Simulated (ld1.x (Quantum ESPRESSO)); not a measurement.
**bismuth (Bi) PAW: all-electron and pseudo phase curves**

- Element: Bi
- Generator: ld1.x (Quantum ESPRESSO) 7.5
- Type: PAW
- Functional: PBE
- Relativity: scalar-relativistic
- Frozen core: [Xe] 4f14 5d10
- Valence charge: 5
- Reference configuration: 6s2 6p3
- Partial waves: 6s (bound): rcut 1.70, rcutus 2.00 bohr; 6s channel at 0.2 Ry: rcut 1.70, rcutus 2.00 bohr; 6p (bound): rcut 2.25, rcutus 2.85 bohr; 6p channel at 2.85 Ry: rcut 2.25, rcutus 2.85 bohr; 6d channel at 0.3 Ry: rcut 2.05, rcutus 2.65 bohr; 6d channel at 0.7 Ry: rcut 2.05, rcutus 2.65 bohr
- Local potential: all-electron potential smoothed inside 2.10 bohr (lloc = -2)
- Core correction: a·sin(br)/r model core, default radius (ld1.x builds one for every PAW set, though the input has nlcc=.false.)
- Augmentation charge: PSQ, radius 1.90 bohr

The phase is arctan(r·u′/u) with u = r·R(r), unwrapped; energies in Ry, scanned from -3 to 5 Ry. A pole is an energy at which the radial function vanishes at the test radius. The pseudo phase is shifted by a multiple of π to meet the all-electron one at the reference energy, and phase errors are pseudo minus all-electron; the curves can meet again beyond the range given. Levels narrower than the energy grid can be missing from the lists of poles.

```json
{"channel": "s", "radius (bohr)": "3.12", "reference energy (Ry)": "-1.06", "poles, all-electron": "-0.63, 4.90", "poles, pseudo": "-0.63, 4.87", "unbroken range about the reference energy with phases within 0.05 rad": "the whole range", "phase error 1 Ry above the reference energy (rad)": "+0.000"}
{"channel": "p", "radius (bohr)": "3.12", "reference energy (Ry)": "-0.34", "poles, all-electron": "0.68", "poles, pseudo": "0.67", "unbroken range about the reference energy with phases within 0.05 rad": "the whole range", "phase error 1 Ry above the reference energy (rad)": "-0.001"}
{"channel": "d", "radius (bohr)": "3.12", "reference energy (Ry)": "0.30", "poles, all-electron": "-1.96, 2.72", "poles, pseudo": "-1.04, 2.80", "unbroken range about the reference energy with phases within 0.05 rad": "-1.0 to 4.2", "phase error 1 Ry above the reference energy (rad)": "+0.001"}
```

Note: ghost state, extra bound levels that the all-electron valence spectrum of the same l lacks: d at -14.6 eV. A true bound ghost makes a file unfit for plane-wave use.

Phases in the d channel:

```
E (Ry)  all-electron  pseudo
 -3.00         1.379   1.387
 -2.76         1.367   1.379
 -2.52         1.352   1.370
 -2.28         1.323   1.360
 -2.04         0.943   1.348
 -1.80        -1.747   1.333
 -1.56        -1.790   1.315
 -1.32        -1.817   1.286
 -1.08        -1.843   1.033
 -0.84        -1.874  -1.856
 -0.60        -1.912  -1.907
 -0.36        -1.965  -1.963
 -0.12        -2.041  -2.040
  0.12        -2.163  -2.163
  0.36        -2.384  -2.383
  0.60        -2.822  -2.821
  0.84        -3.514  -3.513
  1.08        -4.043  -4.042
  1.32        -4.312  -4.311
  1.56        -4.457  -4.455
  1.80        -4.546  -4.543
  2.04        -4.606  -4.603
  2.28        -4.651  -4.646
  2.52        -4.687  -4.680
  2.76        -4.717  -4.708
  3.00        -4.744  -4.732
  3.24        -4.770  -4.754
  3.48        -4.795  -4.775
  3.72        -4.822  -4.795
  3.96        -4.852  -4.815
  4.20        -4.888  -4.837
  4.44        -4.934  -4.860
  4.68        -4.998  -4.886
  4.92        -5.096  -4.917
```

Cost: the calculation behind this took 1.3 s of wall time on one thread (processor not recorded).
